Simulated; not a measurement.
A set of 12 reactions (isomerisation), with CCSD(T)/CBS values in kJ/mol:

```
                                           reaction      ΔE
                       `NC1C[SiH2]1` → `N=CC[SiH3]`   -72.3
          `CO[SiH](F)O[SiH3]` → `CO[SiH2][SiH](O)F`   159.1
            `C[Si](N)(O)[SiH3]` → `C[SiH2]O[SiH2]N`  -113.5
          `BN([SiH3])[SiH2]C` → `CB(N)[SiH2][SiH3]`    92.6
       `[F][AlH][CH](F)[SiH3]` → `FC[SiH](F)[AlH2]`    64.5
                  `FCC([SiH3])Cl` → `FC([SiH3])CCl`    12.8
                            `CBCC#CC` → `C=CCC1BC1`    73.2
`[CH3][In]([F])[O][SiH3]` → `O[CH2][In]([F])[SiH3]`   226.9
         `F/C=[CH]/[GeH3]` → `[F][GeH]1[CH2][CH2]1`   -68.6
                      `B1CN[SiH2]1` → `CB1N[SiH2]1`  -158.6
                            `OC1=CC=N1` → `C#COC=N`   -48.7
      `C#[C][GeH]([CH3])[CH3]` → `C=C=C[CH2][GeH3]`    79.2
```

Computed with an electronic-structure code on PBE0-D4/def2-TZVP structures; ΔE is electronic, products minus reactants. CCSD(T)/CBS is the MP2 limit (def2-TZVPP, def2-QZVPP) plus CCSD(T) − MP2 in def2-TZVPP, frozen cores. Functionals use def2-TZVPP. B3LYP here is the variant with VWN-RPA as its local correlation; programs differ in this. def2 core potentials past Kr. For Ge, In outer-core shells are correlated without core-valence functions, which leaves a few kJ/mol of doubt a bond. Scalar relativity is left out up to krypton. Each species was taken in one conformer, which may not be the lowest.

Give the mean, mean absolute and largest difference (level minus CCSD(T)/CBS, kJ/mol) for: PBE-D4, r2SCAN-D4, B3LYP-D4, ωB97X-V, ωB97M-V, B2PLYP, PBE, PBE0, B3LYP, CCSD/def2-TZVPP, HF/def2-QZVPP, MP2/def2-QZVPP, HF/CBS(def2), MP2/CBS(def2). (Estimate.)

The calculation gave: 
```csv
level,mean,mean absolute,largest
PBE-D4,-10.2,19.4,-47.2
r2SCAN-D4,-5.2,8.2,-23.6
B3LYP-D4,-5.2,9.1,-24.6
ωB97X-V,-2.6,7.0,-13.4
ωB97M-V,-1.1,4.5,-12.6
B2PLYP,-2.1,5.9,-15.2
PBE,-11.0,19.9,-48.1
PBE0,-7.7,15.1,-35.2
B3LYP,-6.5,11.0,-24.3
CCSD/def2-TZVPP,-0.3,3.9,8.0
HF/def2-QZVPP,2.0,19.8,-34.3
MP2/def2-QZVPP,3.6,10.1,17.4
HF/CBS(def2),2.1,20.0,-34.6
MP2/CBS(def2),3.5,10.0,-17.2
```

The largest T1 diagnostic in the set is 0.025, for `OC1=CC=N1` (customary mark 0.02).

CCSD(T)/CBS is a level of theory with its own doubt, and the functionals carry their triple-zeta basis error, so these figures describe this set and don't rank the functionals.

Wall-clock times of runs on species here (8 to 15 atoms): PBE-D4/def2-TZVPP single point (24 runs), 1.3 to 17 s each on 2 to 4 threads, plus one NVIDIA H100 GPU for 6 of the runs; r2SCAN-D4/def2-TZVPP single point (24 runs), 2.5 to 14 s each on 2 to 4 threads, plus one NVIDIA H100 GPU for 6 of the runs; MP2/def2-QZVPP single point (24 runs), 3.6 to 51 s each on 2 to 4 threads, plus one NVIDIA H100 GPU for 7 of the runs; PBE0-D4/def2-TZVP vibrational analysis (9 runs), 66 s to 3.2 min each on 2 to 4 threads, plus one NVIDIA H100 GPU for 2 of the runs. They ran on various AMD EPYC, Arm Neoverse and Intel Xeon processors (where recorded). Some hosts and some GPUs were shared, and the program was a development build.
